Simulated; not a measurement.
Values are calculated unless marked as measured or tabulated.
Es XLV, 55 electrons, occupied as [Kr] 4d10 4f9. Code: a radial shooting solver on a logarithmic mesh with Libxc functionals. Model: Dirac Kohn-Sham, exchange-only PBE, spin-unpolarised, spherical densities, finite nucleus; open shells fill j = l - 1/2 first; Fermi nuclear charge, rms radius 5.85 fm (estimated from 0.836 A^(1/3) + 0.57 fm).

Unscreened Slater integrals over Kohn-Sham orbitals (cm^-1). Large and small components are both included.

F0(4f7/2,4f7/2): 696330
F2(4f7/2,4f7/2): 371140
F4(4f7/2,4f7/2): 242790
F6(4f7/2,4f7/2): 177830
F0(4f7/2,4f5/2): 701330
F2(4f7/2,4f5/2): 372960
F4(4f7/2,4f5/2): 243780
G2(4f7/2,4f5/2): 368160
G4(4f7/2,4f5/2): 240780
G6(4f7/2,4f5/2): 176340
F0(4f7/2,4d5/2): 662650
F2(4f7/2,4d5/2): 329520
F4(4f7/2,4d5/2): 213690
G1(4f7/2,4d5/2): 336300
G3(4f7/2,4d5/2): 232240
G5(4f7/2,4d5/2): 170680
F0(4f7/2,4d3/2): 673880
F2(4f7/2,4d3/2): 337220
G3(4f7/2,4d3/2): 240440
G5(4f7/2,4d3/2): 176010
F0(4f5/2,4f5/2): 706500
F2(4f5/2,4f5/2): 374990
F4(4f5/2,4f5/2): 244940
F0(4f5/2,4d5/2): 666860
F2(4f5/2,4d5/2): 329350
F4(4f5/2,4d5/2): 212840
G1(4f5/2,4d5/2): 331690
G3(4f5/2,4d5/2): 229190
G5(4f5/2,4d5/2): 168460
F0(4f5/2,4d3/2): 678350
F2(4f5/2,4d3/2): 337350
G1(4f5/2,4d3/2): 351650
G3(4f5/2,4d3/2): 240790
F0(4d5/2,4d5/2): 644440
F2(4d5/2,4d5/2): 327850
F4(4d5/2,4d5/2): 222650
F0(4d5/2,4d3/2): 654220
F2(4d5/2,4d3/2): 331550
G2(4d5/2,4d3/2): 328320
G4(4d5/2,4d3/2): 223080
F0(4d3/2,4d3/2): 664680
F2(4d3/2,4d3/2): 336410

Cost: the run behind this took 0.12 s (wall time) on one thread (processor not recorded).
